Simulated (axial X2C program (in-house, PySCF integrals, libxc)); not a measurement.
RgC⁺ at several levels of theory

All values were computed with an in-house all-electron X2C program for linear molecules (integrals from PySCF). Spin-free means the one-electron spin-free X2C Hamiltonian; two-component (2c) means X2C with spin–orbit coupling and atomic mean-field two-electron Coulomb terms, the Gaunt term switched off, so the difference of the two also holds small scalar two-electron terms. Basis: Rg dyall-v2z [12s14p11d8f], C dyall-v2z [6s5p1d] (cores contracted in-house); Gaussian nuclei, density fitting, unrestricted open shells. Masses: Rg 282 u (mass number), C 12.000 u.

The run was started with this input:
```json
{"zs": [111, 6], "q": 1, "bas": ["dyall-v2z", "dyall-v2z"], "levels": ["PBE0", "HF", "B97-3", "B3LYP"], "cc": false, "r0": 1.83, "npts": 10, "nst": 2, "ntry": 6, "opt": {"gaunt": 0}}
```
```bash
python so2c_b.py task.json out
```

Keys: zs atomic numbers; q charge; bas basis sets; levels methods; cc coupled cluster on or off; r0 starting distance in Å; npts points on the curve; nst determinants followed; ntry starts of the search; gaunt Gaunt term on or off. HF also brings MP2.

State, spin-free: M_S = 0, Λ = 0 (closed shell); electrons by block: σα: 20, σβ: 20, π+α: 11, π+β: 11, π-α: 11, π-β: 11, δ+α: 6, δ+β: 6, δ-α: 6, δ-β: 6, φ+α: 2, φ+β: 2, φ-α: 2, φ-β: 2. Fragments: Rg+ + C for PBE0, HF, B97-3, B3LYP; Rg + C+ for MP2.

State, 2c: Ω = 0 (closed shell); electrons by block: 1/2: 31, -1/2: 31, 3/2: 17, -3/2: 17, 5/2: 8, -5/2: 8, 7/2: 2, -7/2: 2. Fragments: Rg+ + C.

| Hamiltonian | level | Re (Å) | ωe (cm⁻¹) | Be (cm⁻¹) | αe (cm⁻¹) | De (eV) | D0 (eV) | k (mdyn/Å) | μ (D) |
| --- | --- | --- | --- | --- | --- | --- | --- | --- | --- |
| spin-free | PBE0 | 1.746 | 1096.4 | 0.4804 | 0.00261 | 7.22 | 7.15 | 8.15 | 0.63 |
| spin-free | HF | 1.746 | 1084.5 | 0.4804 | 0.00269 | 3.10 | 3.03 | 7.98 | 0.21 |
| spin-free | MP2 | 1.733 | 1200.7 | 0.4874 | 0.00204 | 7.50 | 7.43 | 9.78 | n/a |
| spin-free | B97-3 | 1.747 | 1090.3 | 0.4801 | 0.00265 | 7.04 | 6.97 | 8.06 | 0.57 |
| spin-free | B3LYP | 1.757 | 1065.2 | 0.4742 | 0.00266 | 7.05 | 6.98 | 7.7 | 0.75 |
| 2c | PBE0 | 1.748 | 1067.5 | 0.4791 | 0.0028 | 5.77 | 5.71 | 7.73 | 0.61 |
| 2c | B97-3 | 1.749 | 1060.5 | 0.4785 | 0.00285 | 5.59 | 5.52 | 7.63 | 0.55 |
| 2c | B3LYP | 1.761 | 1031.9 | 0.4722 | 0.00288 | 5.56 | 5.49 | 7.22 | 0.73 |

Correlated methods: 14 electrons correlated (number of frozen shells: Rg 6 s, 5 p, 3 d, 2 f; C 1 s), 162 virtual spin orbitals or spinors in MP2.

Dipoles are positive if C is the positive end and refer to the centre of mass.

The state is one determinant whose occupation by symmetry is held fixed; it was picked as the lowest of a PBE0 search that is not exhaustive. Closed shells are restricted here (equal orbitals for both partners); the stretched side of such a curve lies too high. De is counted from the lowest determinant-based energies of the atoms at the same level, without counterpoise correction. A 2c atom that is not at its ground J level misses part of its spin–orbit lowering, and De is too large by that part (0.04 eV or less for light atoms). This holds for PBE0, B97-3, B3LYP. The functionals have no current-density term, which raises determinants with orbital currents, atoms included.

No reliable constants came from HF (2c), MP2 (2c): no minimum in range, unconverged points, a curve that is not smooth, a change of character along it, or the two Hamiltonians disagreeing along it.

Rough cost a point (2c) on 1 thread(s) of a shared host, integrals apart: PBE0 0.8 s, B97-3 0.8 s, B3LYP 0.8 s.

The whole task took 3 min on 1 thread of Arm Neoverse N1 (shared host).
